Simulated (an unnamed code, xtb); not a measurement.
Final energies of Be2Cl4, multiplicity 1 in kcal/mol relative to the start "two intended bridges, planar ring", each level at its own relaxed geometry (xtb for GFN2-xTB, else the unnamed code in def2-TZVP; the unnamed code runs restricted). A star marks a level that ends at another structure (bonds, symmetry or shape) than PBE0-D3(BJ). An optimiser finds the nearest stationary point, so a lower structure may exist.

The structure taken as zero, at PBE0-D3(BJ)/def2-TZVP:

```xyz
6

Be     0.0000     0.0000    -1.2728
Be     0.0000     0.0000     1.2728
Cl     0.0000     0.0000    -3.0972
Cl     0.0000     0.0000     3.0972
Cl     1.5377     0.0000     0.0000
Cl    -1.5377     0.0000     0.0000
```
Charge 0, spin multiplicity 1.

Some of these ends are very flat (a mode under 20 cm⁻¹), so their symmetry is not resolved and earns no star.

| start | ends at PBE0-D3(BJ) as | GFN2-xTB | PBE0-D3(BJ) |
|---|---|---|---|
| two monomers face to face | same bonds (D2d) | 16.7* | 26.1 |
| three ligands on one centre, atom Be1 | planar, 6 bonds (2 Be with 3 neighbours, 2 Cl with 1 neighbour, 2 Cl with 2 neighbours) (D2h); against the zero: nearly the same geometry | 24.4* | 0.0 |
| two intended bridges, planar ring | network as at the start; planar, 6 bonds (2 Be with 3 neighbours, 2 Cl with 1 neighbour, 2 Cl with 2 neighbours) (D2h) | 0.0 | 0.0 |

* two monomers face to face, GFN2-xTB: planar, 5 bonds (1 Be with 2 neighbours, 1 Be with 3 neighbours, 3 Cl with 1 neighbour, 1 Cl with 2 neighbours) (C2v).
* three ligands on one centre, atom Be1, GFN2-xTB: three-dimensional, 7 bonds (1 Be with 3 neighbours, 1 Be with 4 neighbours, 1 Cl with 1 neighbour, 3 Cl with 2 neighbours) (C3v).

two monomers face to face at PBE0-D3(BJ): Distances between the pieces and their soft modes are only loosely converged.

These singlets are restricted.
